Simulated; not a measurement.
Results of a calculation; reference values are marked as such.
Ionisation ladder of radium, from Ra I to Ra XXII. Each ion is in the ground configuration listed by NIST, and IE = E(next ion) - E(this ion). Level of theory: Dirac Kohn-Sham, PBE, spin-unpolarised, spherical densities, point nucleus; open shells are shared between the two j in proportion to 2j + 1 (a radial shooting solver on a logarithmic mesh with Libxc functionals).

species	configuration	IE, Delta-SCF (eV)	-e(HOMO) (eV)	HOMO	<r> HOMO (bohr)	IE, NIST (eV)	kind	error (eV)
Ra I	[Rn] 7s2	5.442	3.281	7s1/2	4.74	5.278	exp.	+0.164
Ra II	[Rn] 7s1	10.130	7.697	7s1/2	4.31	10.147	exp.	-0.017
Ra III	[Rn]	34.172	27.092	6p3/2	2.13	31	theory	+3.172
Ra IV	[Hg] 6p5	44.844	37.339	6p3/2	2.06	41	theory	+3.844
Ra V	[Hg] 6p4	56.000	48.103	6p3/2	1.99	53	theory	+3.100
Ra VI	[Hg] 6p3	67.577	59.311	6p3/2	1.94	64	theory	+3.577
Ra VII	[Hg] 6p2	79.526	70.908	6p3/2	1.89	82	theory	-2.474
Ra VIII	[Hg] 6p1	91.817	82.853	6p3/2	1.84	97	theory	-5.183
Ra IX	[Hg]	128.19	120.91	6s1/2	1.53	124	theory	+4.2
Ra X	[Xe] 4f14 5d10 6s1	142.97	135.53	6s1/2	1.50	140	theory	+3.0
Ra XI	[Xe] 4f14 5d10	208.56	194.92	5d5/2	0.972	205	theory	+3.7
Ra XII	[Xe] 4f14 5d9	231.42	217.42	5d5/2	0.956	227	theory	+4.4
Ra XIII	[Xe] 4f14 5d8	254.81	240.46	5d5/2	0.942	250	theory	+4.8
Ra XIV	[Xe] 4f14 5d7	278.69	264.00	5d5/2	0.928	274	theory	+4.7
Ra XV	[Xe] 4f14 5d6	303.04	288.02	5d5/2	0.916	299	theory	+4.0
Ra XVI	[Xe] 4f14 5d5	327.86	312.52	5d5/2	0.903	324	theory	+3.9
Ra XVII	[Xe] 4f14 5d4	353.11	337.45	5d5/2	0.892	356	theory	-2.9
Ra XVIII	[Xe] 4f14 5d3	378.78	362.82	5d5/2	0.880	382	theory	-3.2
Ra XIX	[Xe] 4f14 5d2	404.86	388.60	5d5/2	0.869	409	theory	-4.1
Ra XX	[Xe] 4f14 5d1	431.33	414.77	5d5/2	0.859	435	theory	-3.7
Ra XXI	[Xe] 4f14	568.33	537.56	5p3/2	0.777	570	theory	-1.7
Ra XXII	[Kr] 4d10 4f14 5s2 5p5	598.34	567.05	5p3/2	0.770	600	theory	-1.7

Reference values: NIST Atomic Spectra Database (exp. = measured, semi-emp. = semi-empirical, theory = theoretical value adopted there). Errors are taken from the NIST values before rounding. The ionisation energy per charge of the ion left behind rises most, in proportion, at Ra III ([Rn]), from 5.065 to 11.391 eV. Spin polarisation and multiplet splitting are left out, so open shells lie too high by an amount that depends on their filling. Sharing an open shell by 2j + 1 raises it above the true ground level by a part of the spin-orbit splitting, which enters the differences from NIST.

Beside tabulated values, note that spin-unpolarised runs miss the spin-polarisation part of the exchange energy of open shells.

Cost: 23 timed runs behind this took 0.17 to 0.22 s of wall time each (median 0.19 s), on one thread (processor not recorded).
